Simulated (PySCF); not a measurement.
From one molecule to another.

First species: CH5N3Si.
Atom-mapped SMILES: `[N:1]#[C:2][SiH:3]([NH2:4])[NH2:5]` (hydrogens: H6 on Si3; H7, H8 on N4; H9, H10 on N5)

Second species: C5H9NS.
InChI=1S/C5H9NS/c1-5(7-3)4-6-2/h4H,1H2,2-3H3/b6-4-

Levels: PBE0/def2-SVPD for dipole moment, HOMO energy, LUMO energy, HOMO–LUMO gap, static isotropic polarisability and electronic spatial extent ⟨r²⟩ about the centre of nuclear charge; TDDFT PBE0/def2-SVPD for lowest singlet excitation; TDA PBE0/def2-SVPD for lowest triplet excitation (Tamm–Dancoff); GFN2-xTB for rotational constant A and rotational constant C. Geometries: GFN2-xTB. Each structure is a single optimised conformer of the isolated species, non-relativistic unless stated; the electronic structure was computed with PySCF and density fitting.

The conformers computed, where there is a choice (atom-mapped SMILES and torsion angles):
- `[N:1]#[C:2][SiH:3]([NH2:4])[NH2:5]`: H–N4–Si3–C2 -48°, H–N4–Si3–C2 173°, H–N5–Si3–C2 -70°, H–N5–Si3–C2 70°
- `[CH2:1]=[C:2](/[CH:3]=[N:4]\[CH3:5])[S:6][CH3:7]`: C1–C2–C3–N4 -57°, C1–C2–S6–C7 147°

```csv
property,column X,column Y
dipole moment,1.16 D,3.94 D
HOMO energy,-6.47 eV,-8.15 eV
LUMO energy,-1.09 eV,-0.48 eV
HOMO–LUMO gap,5.38 eV,7.67 eV
lowest singlet excitation,4.20 eV,6.38 eV
lowest triplet excitation (Tamm–Dancoff),3.33 eV,5.82 eV
static isotropic polarisability,90.8 au,56.3 au
electronic spatial extent ⟨r²⟩ about the centre of nuclear charge,1035 bohr²,572 bohr²
rotational constant A,3.405 GHz,6.366 GHz
rotational constant C,1.213 GHz,2.185 GHz
```

Q: Which column belongs to which species?

A: Column X is the second species and column Y the first. The first has 10 atoms and 46 electrons, the second 16 and 62.

Q: How does each property change from the first species to the second?

A: dipole moment -2.78 D; HOMO energy +1.68 eV; LUMO energy -0.61 eV; HOMO–LUMO gap -2.29 eV; lowest singlet excitation -2.18 eV; lowest triplet excitation (Tamm–Dancoff) -2.49 eV; static isotropic polarisability +34.5 au; electronic spatial extent ⟨r²⟩ about the centre of nuclear charge +463 bohr²; rotational constant A -2.961 GHz; rotational constant C -0.972 GHz.

On the first: A dipole of 3.94 D is allowed in C1, and pure rotational transitions are dipole-allowed. The vertical singlet–triplet gap S1 − T1 is 0.56 eV (TDDFT singlet less Tamm–Dancoff triplet; S1: HOMO→LUMO, weight 0.76; T1: HOMO−1→LUMO, weight 0.34, beside HOMO−3→LUMO, weight 0.24).

On the second: In wavenumbers S1 is 33900 cm⁻¹ (1 eV = 8065.54 cm⁻¹). The principal polarisabilities are 70.3, 95.1 and 106.9 au; their mean is the isotropic value.

Timing: of two timed runs behind this (TDDFT PBE0/def2-SVPD; inputs of 10 to 16 atoms), the shorter needed 14 s of wall time and the longer 67 s, on one thread of AMD EPYC or Arm Neoverse V1. The hosts were shared, so the times are rough.
